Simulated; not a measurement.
Consider the redistribution: `B[AsH2]` + `[SiH3]CC[SiH3]` → `[SiH3]CB[AsH2]` + `C[SiH3]`.

Gas-phase electronic energies from the program, PBE0-D4/def2-TZVP geometries. CCSD(T)/CBS adds triple-zeta CCSD(T) − MP2 to the extrapolated MP2 energy (def2 sets, frozen cores). This one scheme is used for every species. Functionals use def2-TZVPP. B3LYP here is the variant with VWN-RPA as its local correlation; programs differ in this. For As outer-core shells are correlated without core-valence functions, which leaves a few kJ/mol of doubt a bond. Scalar relativity is left out up to krypton. Each species was taken in one conformer, which may not be the lowest.

`B[AsH2]`:

Z-matrix (Å, degrees):
```
B
As 1 1.979
H 1 1.193 2 119.5
H 1 1.193 2 119.5 3 -170.9
H 2 1.512 1 100.6 3 -44.5
H 2 1.512 1 100.6 3 -144.6
```

`[SiH3]CC[SiH3]`:

Z-matrix (Å, degrees):
```
Si
C 1 1.878
H 1 1.489 2 109.9
H 1 1.489 2 111.4 3 120.5
H 1 1.489 2 109.9 3 -118.9
C 2 1.534 1 112.8 3 59.6
H 2 1.096 1 108.4 3 -63.1
H 2 1.096 1 108.4 3 -177.6
Si 6 1.878 2 112.8 1 -179.6
H 6 1.096 2 110.5 1 58.8
H 6 1.096 2 110.6 1 -58.0
H 9 1.489 6 109.9 2 59.4
H 9 1.489 6 109.9 2 -59.6
H 9 1.489 6 111.4 2 179.9
```

`[SiH3]CB[AsH2]`:

Cartesian coordinates in Å:
```
Si 1.456 0.441 1.007
C -0.351 0.719 0.511
B -0.885 -0.603 -0.062
As -0.617 -1.163 -1.975
H 2.280 0.168 -0.198
H 1.972 1.663 1.680
H 1.577 -0.707 1.942
H -0.331 1.558 -0.190
H -0.852 1.021 1.437
H -1.315 -1.447 0.673
H -0.961 0.151 -2.651
H -1.975 -1.802 -2.174
```

`C[SiH3]`:

```xyz
8

C     0.190   -0.157   -0.956
Si   -0.170    0.140    0.856
H     0.692    0.707   -1.398
H    -0.734   -0.334   -1.511
H     0.836   -1.028   -1.085
H     1.090    0.384    1.609
H    -0.851   -1.039    1.457
H    -1.053    1.326    1.029
```

```tsv
level	ΔE (kcal/mol)	difference from CCSD(T)/CBS
PBE-D4	-20.7	-1.0
r2SCAN-D4	-21.2	-1.5
PBE0-D4	-20.6	-0.9
B3LYP-D4	-20.0	-0.3
ωB97X-V	-19.4	0.3
ωB97M-V	-20.3	-0.6
B2PLYP	-19.9	-0.2
PBE	-20.6	-0.9
r2SCAN	-21.3	-1.6
PBE0	-20.5	-0.8
B3LYP	-19.7	0.0
HF/def2-TZVPP	-17.9	1.8
MP2/def2-TZVPP	-20.5	-0.8
SCS-MP2/def2-TZVPP	-19.4	0.3
CCSD/def2-TZVPP	-19.3	0.4
CCSD(T)/def2-TZVPP	-19.6	0.1
HF/def2-QZVPP	-17.8	1.9
MP2/def2-QZVPP	-20.5	-0.8
SCS-MP2/def2-QZVPP	-19.4	0.3
HF/CBS(def2)	-17.8	1.9
MP2/CBS(def2)	-20.5	-0.8
CCSD/CBS(def2)	-19.4	0.3
CCSD(T)/CBS	-19.7	0
```

Largest T1 diagnostic among the species: 0.014.

In def2-TZVPP, CCSD(T) changes the Hartree–Fock value by −1.7 kcal/mol (the triples alone add −0.3 kcal/mol) and MP2 changes it by −2.6 kcal/mol.

CCSD(T)/CBS has its own doubt, a few kJ/mol and more with outer-core shells, so smaller differences from it don't rank the levels.

Wall-clock times of runs on species here (6 to 14 atoms): PBE-D4/def2-TZVPP single point (4 runs), 0.75 to 2.5 s each; B3LYP-D4/def2-TZVPP single point (4 runs), 0.9 to 4.6 s each; B97M-V/def2-TZVPP single point (3 runs), 2.5 to 6.5 s each; wB97M-V/def2-TZVPP single point (4 runs), 2.7 to 9.5 s each; MP2/def2-QZVPP single point (3 runs), 8 to 23 s each; CCSD(T)/def2-TZVPP single point (4 runs), 3.9 s to 2 min each. They ran on 2 to 4 threads of various AMD EPYC, Arm Neoverse and Intel Xeon processors. The hosts were shared, and the program was a development build.
